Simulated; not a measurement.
Task: The mean radii <r> (bohr) of the occupied orbitals of an atom or ion are listed with their occupations. Calculated with a radial shooting solver on a logarithmic mesh with Libxc functionals: Dirac Kohn-Sham, BP86, spin-unpolarised, spherical densities, finite nucleus; Fermi nuclear charge, rms radius of each element as measured or else 0.836 A^(1/3) + 0.57 fm.

| orbital | occ. | <r> |
|---|---|---|
| 1s1/2 | 2 | 0.01480 |
| 2s1/2 | 2 | 0.06148 |
| 2p1/2 | 2 | 0.05010 |
| 2p3/2 | 4 | 0.05966 |
| 3s1/2 | 2 | 0.1599 |
| 3p1/2 | 2 | 0.1506 |
| 3p3/2 | 4 | 0.1679 |
| 3d3/2 | 4 | 0.1453 |
| 3d5/2 | 6 | 0.1505 |
| 4s1/2 | 2 | 0.3501 |
| 4p1/2 | 2 | 0.3495 |
| 4p3/2 | 4 | 0.3849 |
| 4d3/2 | 4 | 0.3850 |
| 4d5/2 | 6 | 0.3959 |
| 4f5/2 | 6 | 0.3943 |
| 4f7/2 | 8 | 0.4000 |
| 5s1/2 | 2 | 0.7504 |
| 5p1/2 | 2 | 0.7886 |
| 5p3/2 | 4 | 0.8706 |
| 5d3/2 | 4 | 1.010 |
| 5d5/2 | 6 | 1.042 |
| 6s1/2 | 2 | 1.698 |
| 6p1/2 | 1 | 1.906 |
| 6p3/2 | 2 | 2.110 |
| 6d3/2 | 0.4 | 2.840 |
| 6d5/2 | 0.6 | 2.912 |

Name the element and its charge. Open shells, if any, are shared by 2j + 1.

Result: Z = 87, francium, charge +3: Fr3+ in [Hg] 6p3 6d1. The 1s radius gives Z: for a bare nucleus <r> = (2 gamma + 1)/(2Z) with gamma = sqrt(1 - (Z/c)^2), 0.01463 bohr for Z = 87, and screening makes it slightly larger (0.01480 here). The occupations add up to 84, and the charge is Z minus that.

The calculation behind this took 0.32 s of wall time on one thread (processor not recorded).
